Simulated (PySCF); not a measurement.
Intended: HfO$_{2}$, singlet, at a GFN2-xTB geometry (such geometries of metal compounds can be far from the true shape) (core potentials on Hf), HF/def2-SVP (PySCF).

The PySCF input:
```python
from pyscf import gto, scf

mol = gto.Mole()
mol.atom = '''
    Hf    0.116432   -0.001317    0.137214
    O     0.592680    0.257896   -1.562544
    O    -1.640565   -0.246040    0.327621
'''
mol.basis = 'def2-svp'
mol.ecp = {'Hf': 'def2-svp'}
mol.charge = 0
mol.spin = 0
mol.verbose = 4
mol.unit = 'Bohr'
mol.build()

mf = scf.RHF(mol)
mf.kernel()
mf.analyze()
```

It wrote (shortened):

```
PySCF version 2.14.0

[INPUT] verbose = 4
[INPUT] num. atoms = 3
[INPUT] num. electrons = 28
[INPUT] charge = 0
[INPUT] spin (= nelec alpha-beta = 2S) = 0
[INPUT] symmetry False subgroup None
[INPUT] Mole.unit = Bohr
[INPUT] Symbol           X                Y                Z      unit          X                Y                Z       unit  Magmom
[INPUT]  1 Hf     0.061613161022  -0.000696926387   0.072610521819 AA    0.116432000000  -0.001317000000   0.137214000000 Bohr   0.0
[INPUT]  2 O      0.313632749368   0.136472685987  -0.826862675860 AA    0.592680000000   0.257896000000  -1.562544000000 Bohr   0.0
[INPUT]  3 O     -0.868149611033  -0.130198760975   0.173369567019 AA   -1.640565000000  -0.246040000000   0.327621000000 Bohr   0.0

nuclear repulsion = 129.171613966618
number of shells = 24
number of NR pGTOs = 105
number of NR cGTOs = 60
basis = def2-svp
ecp = {'Hf': 'def2-svp'}

******** <class 'pyscf.scf.hf.RHF'> ********
method = RHF
initial guess = minao
damping factor = 0
level_shift factor = 0
DIIS = <class 'pyscf.scf.diis.CDIIS'>
diis_start_cycle = 1
diis_space = 8
diis_damp = 0
SCF conv_tol = 1e-09
SCF conv_tol_grad = None
SCF max_cycles = 50
direct_scf = True
direct_scf_tol = 1e-13
Set gradient conv threshold to 3.16228e-05
Initial guess from minao.
init E= -175.72992306789
  HOMO = -0.353704208878593  LUMO = -0.302008477860507  gap/eV = 1.40671
cycle= 1 E= -191.14406374319  delta_E= -15.4  |g|= 1.05  |ddm|= 14.4
  HOMO = 0.0595289344957877  LUMO = 0.0823078790745752  gap/eV = 0.61985
cycle= 2 E= -191.251982165607  delta_E= -0.108  |g|= 0.896  |ddm|=  6.5
  HOMO = -0.112494420867048  LUMO = 0.0333111582863345  gap/eV = 3.96757
cycle= 3 E= -191.42666306617  delta_E= -0.175  |g|= 0.101  |ddm|= 1.93
  HOMO = -0.118603440908494  LUMO = 0.0479745295774655  gap/eV = 4.53282
cycle= 4 E= -191.432172047789  delta_E= -0.00551  |g|= 0.0502  |ddm|= 0.72
  HOMO = -0.123128644112189  LUMO = 0.0456253636253589  gap/eV = 4.59203
cycle= 5 E= -191.433408621973  delta_E= -0.00124  |g|= 0.0264  |ddm|= 0.211
  HOMO = -0.123195549846422  LUMO = 0.042419763699434  gap/eV = 4.50662
cycle= 6 E= -191.434179988099  delta_E= -0.000771  |g|= 0.0126  |ddm|= 0.175
  HOMO = -0.124720848332867  LUMO = 0.0389323462216233  gap/eV = 4.45323
cycle= 7 E= -191.434473248392  delta_E= -0.000293  |g|= 0.00363  |ddm|= 0.13
  HOMO = -0.12506026793822  LUMO = 0.0376621761016279  gap/eV = 4.42790
cycle= 8 E= -191.434508605864  delta_E= -3.54e-05  |g|= 0.000982  |ddm|= 0.0497
  HOMO = -0.125059280308268  LUMO = 0.0373409725062532  gap/eV = 4.41914
cycle= 9 E= -191.434510829616  delta_E= -2.22e-06  |g|= 0.000205  |ddm|= 0.0124
  HOMO = -0.125065586928024  LUMO = 0.0373228084544616  gap/eV = 4.41881
cycle= 10 E= -191.434510907698  delta_E= -7.81e-08  |g|= 3.44e-05  |ddm|= 0.00233
  HOMO = -0.125072300200873  LUMO = 0.0373159802188537  gap/eV = 4.41881
cycle= 11 E= -191.434510909575  delta_E= -1.88e-09  |g|= 7.05e-06  |ddm|= 0.000261
  HOMO = -0.125072560104542  LUMO = 0.0373156967801987  gap/eV = 4.41881
cycle= 12 E= -191.434510909642  delta_E= -6.69e-11  |g|= 2.53e-06  |ddm|= 5.33e-05
  HOMO = -0.125072735959648  LUMO = 0.0373155436907505  gap/eV = 4.41881
Extra cycle  E= -191.434510909651  delta_E= -9.89e-12  |g|= 1.5e-06  |ddm|= 1e-05
converged SCF energy = -191.434510909651
**** SCF Summaries ****
Total Energy =                        -191.434510909651436
Nuclear Repulsion Energy =             129.171613966617912
One-electron Energy =                 -523.804324968116816
Two-electron Energy =                  203.198200091847468
Two-electron Coulomb Energy =          226.792354784099075
DFT Exchange-Correlation Energy =      -23.594154692251607
HOMO-LUMO gap [eV] =                     4.418810162690709
**** MO energy ****
MO #1   energy= -20.9351050668888  occ= 2
MO #2   energy= -20.9332051127566  occ= 2
MO #3   energy= -3.53905326069157  occ= 2
MO #4   energy= -2.65065219112576  occ= 2
MO #5   energy= -1.99223323272599  occ= 2
MO #6   energy= -1.89938683888217  occ= 2
MO #7   energy= -1.24511357151738  occ= 2
MO #8   energy= -1.15532674156216  occ= 2
MO #9   energy= -1.14618872908576  occ= 2
MO #10  energy= -1.0741403216731   occ= 2
MO #11  energy= -1.03036087771545  occ= 2
MO #12  energy= -0.654564066426733 occ= 2
MO #13  energy= -0.32356518973161  occ= 2
MO #14  energy= -0.125072735959648 occ= 2
MO #15  energy= 0.0373155436907505 occ= 0
MO #16  energy= 0.0457785600642659 occ= 0
MO #17  energy= 0.0493813879470299 occ= 0
MO #18  energy= 0.108712752718585  occ= 0
MO #19  energy= 0.193577108260873  occ= 0
MO #20  energy= 0.200057133706467  occ= 0
MO #21  energy= 0.204907782350856  occ= 0
MO #22  energy= 0.219995508296867  occ= 0
Dipole moment(X, Y, Z, Debye): -2.41525,  0.02732, -2.84630
```

### Question
Why isn't this the intended calculation, and what should change?

### Answer
unit='Bohr' was typed over coordinates in ångström. The run ends without an error, but with the wrong result: -191.43451 Eh against -197.04275 Eh for the correct input (5.61 Eh). Signs: nuclear repulsion 129.17 Eh in place of 68.35 Eh. Mend: drop the unit.
```diff
 mol.spin = 0
-mol.unit = 'Bohr'
 mol.build()
```
